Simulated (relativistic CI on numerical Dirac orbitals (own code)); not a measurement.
One change at a time: Ds¹⁰⁴⁺

Base calculation: Dirac-Coulomb-Breit CI, KLI orbitals optimised for each configuration, model QED, unscaled Slater integrals.

CI space (outside the closed core 1s2): 2s²2p², 2s2p³, 2p⁴, 2s²2p3s, 2s²2p3p, 2s²2p3d, 2p³3s, 2p³3p, 2s2p²3s, 2p³3d, 2s2p²3p, 2s²2p4s, 2s²2p4p, 2s²3s², 2s2p²3d, 2s²2p4d. Levels of other configurations are missing.

The lowest level and the first level of each name with at least 55 % of one term (blank where a level has no safe partner in the second run):

```tsv
Level	Base (eV)	Shift (eV)
2s²2p² ³P0	0.0	0.0
2s²2p² ³P1	10142.9	+0.3
2s²2p² ¹D2	10152.7	+0.3
2s²2p² ³P2	20417.6	+0.6
2s²2p² ¹S0	20535.2	+0.5
2s2p³ ³D°3	20867.7	+0.7
2s2p³ ³P°0	21022.2	+0.7
2s2p³ ¹D°2	21055.1	+0.7
2s2p³ ³P°1	21062.7	+0.7
2p⁴ ³P2	21651.4	+1.6
2p⁴ ¹S0	21770.6	+1.7
2s²2p3s ³P°0	28890.1	-4.5
2s²2p3s ³P°1	28891.7	-4.5
2s²2p3p ³D1	29036.1	-3.7
```

At this charge energies of transitions that change n are usually good to better than 1 %, and those within a shell (Δn = 0) to a few per cent.

Question: One thing was changed in a second run, which moved the levels as shown. Which?
A. one mean potential for all configurations
B. QED terms removed
C. configuration mixing switched off
D. non-relativistic limit
E. Breit term removed

Answer: A. One mean potential for all configurations. One potential for all configurations removes the relaxation of the orbitals, which moves whole configurations and changes the integrals a little.

LS names give the leading component of a level, which can be under half, so a name can repeat, a term be missing and a line seem to break the LS rules.

Of two timed runs behind this, the shorter took 0.54 s of wall time and the longer 0.64 s, on one thread (processor not recorded).
